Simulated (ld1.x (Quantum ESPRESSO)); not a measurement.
**PBE PAW dataset for Np (Z = 93), scalar-relativistic all-electron reference.**

Input for ld1.x (Quantum ESPRESSO) 7.5:

```
&input
   title='Np', zed=93., rel=1, dft='PBE', iswitch=3,
   config='[Rn] 5f4 6d1 7s2 7p0',
   nld=4, rlderiv=4.30, eminld=-6.0, emaxld=5.0, deld=0.02
 /
 &inputp
   pseudotype=3, lpaw=.true., tm=.true., lloc=-1, rcloc=2.25,
   nlcc=.true., new_core_ps=.true., rcore=1.65,
   which_augfun='BESSEL', rmatch_augfun=1.35,
   file_pseudopw='Np.UPF', file_wfcaegen='ae.wfc', file_wfcncgen='nc.wfc', file_beta='beta', file_chi='chi', file_wfcusgen='us.wfc'
 /
8
6S  1  0   2.00   0.00  1.90  2.15  0.0
7S  2  0   2.00   0.00  1.90  2.15  0.0
6P  2  1   6.00   0.00  3.25  3.45  0.0
7P  3  1   0.00   0.00  3.25  3.45  0.0
6D  3  2   1.00   0.00  2.85  3.95  0.0
6D  3  2   0.00   1.45  2.85  3.95  0.0
5F  4  3   4.00   0.00  1.50  1.65  0.0
5F  4  3   0.00   1.00  1.50  1.65  0.0
 &test
   configts(1)='5f4 6s2 6p6 6d1 7s2 7p0'
 /
```

Command:

```bash
ld1.x < Np.in > Np.out
```

Output (shortened: banner, matrices, multipoles, cross overlaps and the repeated all-electron block are left out):

```
Program LD1 v.7.5
     --------------------------- All-electron run ----------------------------

     Np
     scalar relativistic calculation

     atomic number is 93.00
     dft =PBE   lsd =0 sic =0 latt =0  beta=0.20 tr2=1.0E-14
     Exchange-correlation= PBE
                           (   1   4   3   4   0   0   0)
     mesh =1293 r(mesh) = 101.23054 a.u. xmin = -7.00 dx = 0.01250
     1 Ry =  13.60569312 eV, c = 137.03599908

     n l     nl                  e(Ry)          e(Ha)          e(eV)
     1 0     1S 1( 2.00)     -8763.2588     -4381.6294   -119230.2104
     2 0     2S 1( 2.00)     -1645.3443      -822.6721    -22386.0492
     2 1     2P 1( 6.00)     -1360.5924      -680.2962    -18511.8033
     3 0     3S 1( 2.00)      -416.9706      -208.4853     -5673.1740
     3 1     3P 1( 6.00)      -338.1886      -169.0943     -4601.2907
     4 0     4S 1( 2.00)      -107.0255       -53.5127     -1456.1559
     4 1     4P 1( 6.00)       -81.3194       -40.6597     -1106.4069
     3 2     3D 1(10.00)      -271.2722      -135.6361     -3690.8458
     5 0     5S 1( 2.00)       -23.9605       -11.9803      -325.9997
     5 1     5P 1( 6.00)       -15.9759        -7.9879      -217.3626
     4 2     4D 1(10.00)       -55.9317       -27.9659      -760.9898
     6 0     6S 1( 2.00)        -3.6717        -1.8358       -49.9559
     5 2     5D 1(10.00)        -7.6921        -3.8461      -104.6570
     4 3     4F 1(14.00)       -29.1656       -14.5828      -396.8181
     6 1     6P 1( 6.00)        -1.7634        -0.8817       -23.9921
     5 3     5F 1( 4.00)        -0.3140        -0.1570        -4.2716
     6 2     6D 1( 1.00)        -0.1663        -0.0832        -2.2628
     7 0     7S 1( 2.00)        -0.3163        -0.1582        -4.3040
     7 1     7P 1( 0.00)        -0.0836        -0.0418        -1.1370

     final scf error:  3.7E-15 reached in  29 iterations

     Etot =  -57534.656645 Ry,  -28767.328322 Ha, -782798.882248 eV

     Ekin =   68082.823041 Ry,   34041.411520 Ha,  926313.997242 eV
     Encl = -146020.578574 Ry,  -73010.289287 Ha,-1986711.181725 eV
     Eh   =   21365.428002 Ry,   10682.714001 Ha,  290691.456838 eV
     Exc  =    -962.329114 Ry,    -481.164557 Ha,  -13093.154604 eV

     normalization and overlap integrals

     s(1S/1S) =  1.000000  <r> =   0.0134  <r2> =    0.0003  r(max) =   0.0080
     s(2S/2S) =  1.000000  <r> =   0.0563  <r2> =    0.0038  r(max) =   0.0476
     s(2P/2P) =  1.000000  <r> =   0.0527  <r2> =    0.0034  r(max) =   0.0410
     s(3S/3S) =  1.000000  <r> =   0.1454  <r2> =    0.0242  r(max) =   0.1343
     s(3P/3P) =  1.000000  <r> =   0.1500  <r2> =    0.0261  r(max) =   0.1377
     s(4S/4S) =  1.000000  <r> =   0.3145  <r2> =    0.1116  r(max) =   0.2989
     s(4P/4P) =  1.000000  <r> =   0.3394  <r2> =    0.1307  r(max) =   0.3222
     s(3D/3D) =  1.000000  <r> =   0.1365  <r2> =    0.0218  r(max) =   0.1127
     s(5S/5S) =  1.000000  <r> =   0.6526  <r2> =    0.4757  r(max) =   0.6172
     s(5P/5P) =  1.000000  <r> =   0.7355  <r2> =    0.6068  r(max) =   0.6907
     s(4D/4D) =  1.000000  <r> =   0.3520  <r2> =    0.1425  r(max) =   0.3222
     s(6S/6S) =  1.000000  <r> =   1.4359  <r2> =    2.3029  r(max) =   1.3230
     s(5D/5D) =  1.000000  <r> =   0.8615  <r2> =    0.8425  r(max) =   0.7826
     s(4F/4F) =  1.000000  <r> =   0.3473  <r2> =    0.1411  r(max) =   0.2808
     s(6P/6P) =  1.000000  <r> =   1.7809  <r2> =    3.5731  r(max) =   1.5760
     s(5F/5F) =  1.000000  <r> =   1.4110  <r2> =    2.5062  r(max) =   1.0176
     s(6D/6D) =  1.000000  <r> =   3.2514  <r2> =   12.7934  r(max) =   2.3511
     s(7S/7S) =  1.000000  <r> =   3.9993  <r2> =   18.1107  r(max) =   3.4209
     s(7P/7P) =  1.000000  <r> =   6.0804  <r2> =   42.5992  r(max) =   4.9155

     ------------------------ End of All-electron run ------------------------

     --------------------- Generating PAW atomic setup --------------------

      Generating local potential from pseudized AE potential:
      Matching radius rcloc =   2.2500

      Local pseudo, rcloc= 2.265 Estimated cut-off energy=     4.93 Ry

      Computing core charge for nlcc:

       r > 1.66 : true rho core
      Core charge pseudized with two Bessel functions
      Integrated core pseudo-charge :   7.58
      Wfc-us  6S rcutus= 2.154  Estimated cut-off energy=    11.83 Ry
      Wfc-us  7S rcutus= 2.154  Estimated cut-off energy=    23.26 Ry
      Wfc-us  6P rcutus= 3.464  Estimated cut-off energy=     7.44 Ry
      Wfc-us  7P rcutus= 3.464  Estimated cut-off energy=    13.90 Ry
      Wfc-us  6D rcutus= 3.925  Estimated cut-off energy=     7.53 Ry
      Wfc-us  6D rcutus= 3.925  Estimated cut-off energy=     7.21 Ry
      Wfc-us  5F rcutus= 1.636  Estimated cut-off energy=    58.89 Ry
      Wfc-us  5F rcutus= 1.636  Estimated cut-off energy=    70.27 Ry

     Required augmentation: BESSEL   radius:    1.350000
     Suggested rho cutoff for augmentation:  84.02 Ry

     Estimated PAW energy =-1062.420132 Ryd

     ------------------- End of pseudopotential generation -------------------

     Computing logarithmic derivative in   4.31100
     Computing logarithmic derivative in   4.31100
     Computing the partial wave expansion
     R is outside the sphere for l=    0 j= 0.00
     R is outside the sphere for l=    0 j= 0.00
     R is outside the sphere for l=    1 j= 0.00
     R is outside the sphere for l=    1 j= 0.00
     R is outside the sphere for l=    2 j= 0.00
     R is outside the sphere for l=    2 j= 0.00
     R is outside the sphere for l=    3 j= 0.00
     R is outside the sphere for l=    3 j= 0.00

     ---------------------- Testing the pseudopotential ----------------------

     Np
     scalar relativistic calculation

     atomic number is 93.00   valence charge is 15.00
     dft = SLA  PW   PBX  PBC   lsd =0 sic =0 latt =0  beta=0.20 tr2=1.0E-14
     mesh =1293 r(mesh) = 101.23054 xmin = -7.00 dx = 0.01250

     n l     nl             e AE (Ry)        e PS (Ry)    De AE-PS (Ry)
     4 3     5F   1( 4.00)       -0.31396       -0.31344       -0.00052
     1 0     6S   1( 2.00)       -3.67169       -3.67138       -0.00031
     2 1     6P   1( 6.00)       -1.76339       -1.76305       -0.00034
     3 2     6D   1( 1.00)       -0.16632       -0.16625       -0.00006
     2 0     7S   1( 2.00)       -0.31634       -0.31634        0.00000
     3 1     7P   1( 0.00)       -0.08357       -0.08368        0.00011

     eps = 1.1E-16  iter = 14

     Etot =  -57534.656645 Ry,  -28767.328322 Ha, -782798.882248 eV
     Etotps = -1062.420126 Ry,    -531.210063 Ha,  -14454.962207 eV

     Ekin =     250.513423 Ry,     125.256712 Ha,    3408.408759 eV
     Encl =    -455.952608 Ry,    -227.976304 Ha,   -6203.551266 eV
     Ehrt =     105.350596 Ry,      52.675298 Ha,    1433.367880 eV
     Ecxc =    -962.331537 Ry,    -481.165769 Ha,  -13093.187580 eV
     (Ecc =     -11.736615 Ry,      -5.868308 Ha,    -159.684783 eV)

     ---------------------- End of pseudopotential test ----------------------
```

The ghost test of this file was not conclusive. Its overlap operator is not positive definite in a basis up to 400 Ry (lowest eigenvalue p -0.36), so the file is unfit for use: the generalised eigenproblem breaks down once the basis is large enough, and its test numbers describe a broken file.

Generation and configuration tests took about 2.4 s on one core of a shared server CPU.
